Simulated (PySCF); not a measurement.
# Electron correlation in Po³⁺ (polonium, charge +3)

Starting occupation: [Xe] 4f14 5d10 6s1 6p2, 6s1/2 with m_j = +1/2, 6p3/2 with m_j = +1/2, +3/2. Computed with PySCF 2.14 in x2c-TZVPall-2c (11s11p9d3f, 110 functions), with X2C-1e with screened-nucleus spin-orbit coupling, Gaussian nucleus. Frozen: [Kr] 4d10 4f14; 21 electrons correlated; the 24 highest virtual spinors left out.

MP2 pair energies summed by pair of shells (mhartree):

| pair | energy | share (%) |
| --- | --- | --- |
| 5d-5d | -234.07 | 50.3 |
| 5d-5p | -70.67 | 15.2 |
| 5d-6p | -52.93 | 11.4 |
| 5d-6s | -32.15 | 6.9 |
| 5p-5p | -22.64 | 4.9 |
| 5d-5s | -16.59 | 3.6 |
| 5p-5s | -10.32 | 2.2 |
| 6p-6p | -6.32 | 1.4 |
| 5p-6p | -5.77 | 1.2 |
| 6p-6s | -5.50 | 1.2 |
| 5p-6s | -5.04 | 1.1 |
| 5s-5s | -1.99 | 0.4 |
| 5s-6p | -0.66 | 0.1 |
| 5s-6s | -0.55 | 0.1 |

Total MP2 correlation energy: -465.20 mhartree.

The GHF reference relaxed away from the jj start to a determinant that is no pure jj level (⟨S²⟩ = 3.37, ⟨J²⟩ = 8.76); the energies belong to that determinant.

This basis was not built for core-valence correlation, so the inner-shell part is incomplete.

Run time: the PySCF run behind this took 2 s on one thread of Arm Neoverse V1. The host was shared with other jobs, which can slow a run. Work shared with other runs, such as the integrals, isn't counted.
